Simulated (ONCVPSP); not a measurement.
# PBE ONCV dataset for Ge, scalar-relativistic all-electron reference.

germanium, optimised norm-conserving Vanderbilt (ONCV), made with ONCVPSP 4.0.1 (PBE, scalar-relativistic). Core [Ar] 3d10, reference 4s2 4p0.5 (charge +1.5). Waves: 4s: rc 1.35 bohr, ncon 4, nbas 7, qcut 6 1/bohr, 2 projectors, debl 0.7 Ha; 4p: rc 2.25 bohr, ncon 4, nbas 9, qcut 3.8 1/bohr, 1 projector. Local part: polynomial inside 1.25 bohr (lpopt 5, dvloc0 4 Ha). Core correction: Teter function, fcfact 3, rcfact 1.3.

All-electron outer shells of the reference configuration (PBE, scalar-relativistic, ld1.x):

```csv
shell,level (eV),outermost node (bohr),outermost maximum (bohr)
3p,-129.90,0.23,0.54
3d,-43.55,–,0.50
4s,-24.43,0.77,1.69
4p,-15.40,0.82,2.03
```

Problem. Does the generator finish with these settings?

Solution. No. ONCVPSP 4.0.1 stopped with "optimize: ERROR ps0norm > uunorm, code will stop": the continuity conditions at rc already need more norm inside rc than the all-electron wave has, so norm conservation cannot be met. It happened in the s channel.

The ONCVPSP run behind this lasted 0.23 s of wall time on one thread (processor not recorded).
